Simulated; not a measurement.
The numbers below are computed, except where a source is named.
All-electron atom: U III in [Rn] 5f4. Level of theory: Dirac Kohn-Sham, PBE, spin-unpolarised, spherical densities, point nucleus; open shells fill j = l - 1/2 first (a radial shooting solver on a logarithmic mesh with Libxc functionals).

X-ray form factor f0, the Fourier transform of the density (f0(0) = 90):

| sin(theta)/lambda (1/angstrom) | f0 (electrons) |
|---|---|
| 0.05 | 88.951 |
| 0.1 | 86.071 |
| 0.15 | 82.004 |
| 0.2 | 77.445 |
| 0.25 | 72.910 |
| 0.3 | 68.678 |
| 0.4 | 61.387 |
| 0.5 | 55.377 |
| 0.6 | 50.236 |
| 0.8 | 41.849 |
| 1 | 35.454 |
| 1.25 | 29.274 |
| 1.5 | 24.367 |
| 2 | 17.731 |

The calculation behind this took 0.28 s of wall time on one thread (processor not recorded).
